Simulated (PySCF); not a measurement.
Predicted microwave data (PBE0/pcSseg-1 in PySCF (dipole) on a GFN2-xTB geometry, gas phase) for one isomer of C10H8O:

```
Rotational constants : A = 3482, B = 558.7, C = 483.0 MHz
Dipole components    : |μa| = 1.30 D, |μb| = 2.64 D, |μc| = 0.07 D
Inertial defect      : -3.29 u·Å²
κ                    : -0.95
```

Question: Which candidate fits, each taken in the one conformer that was computed?
A. `[CH:1]#[C:2][c:3]1[cH:4][cH:5][cH:6][cH:7][c:8]1[C:9]([CH3:10])=[O:11]` with C7–C8–C9–C10 -150°
B. `[CH:1]#[C:2][C:3]1=[CH:4]/[C:5](=[CH:6]/[C:7]([CH3:8])=[O:9])[C:10]1=[CH2:11]` with C5–C6–C7–C8 178°
C. `[CH3:1][C:2]#[C:3][C:4]#[C:5][CH2:6][c:7]1[cH:8][cH:9][cH:10][o:11]1` with C5–C6–C7–C8 62°
D. `[CH:1]1=[CH:2][C@@H:3]2[C:4]([c:5]3[cH:6][cH:7][cH:8][o:9]3)=[CH:10][C@H:11]12` with C3–C4–C5–C6 -1°

Answer: B. It is C#CC1=C/C(=C/C(C)=O)C1=C, a near-prolate asymmetric top. The candidates at the same level (rigid rotor, commonest isotopes):

```csv
SMILES,A (MHz),B (MHz),C (MHz),μa (D),μb (D),μc (D),Δ (u·Å²),point group,rotor
CC#CC#CCc1ccco1,3172,381.9,362.4,0.51,0.51,0.38,-88.20,C1,near-prolate asymmetric top
C1=C[C@@H]2C(c3ccco3)=C[C@H]12,3500,711.1,633.3,0.36,0.59,0.00,-57.09,C1,near-prolate asymmetric top
C#CC1=C/C(=C/C(C)=O)C1=C,3482,558.7,483.0,1.30,2.64,0.07,-3.29,near Cs,near-prolate asymmetric top
C#Cc1ccccc1C(C)=O,1477,1169,675.1,1.44,2.38,1.12,-25.62,C1,asymmetric top
```

`C1=C[C@@H]2C(c3ccco3)=C[C@H]12` has C 31 % too high; `CC#CC#CCc1ccco1` has B 32 % too low; `C#Cc1ccccc1C(C)=O` has B 109 % too high. No structure here is proved a minimum.

Run times: 4 timed runs behind this (PBE0/pcSseg-1 NMR shielding; inputs of 19 atoms) took 38 s to 1.8 min of wall time each, on one thread of Arm Neoverse V1 or Intel Xeon Platinum 8488C (where recorded). Some hosts were shared, so the times are rough.
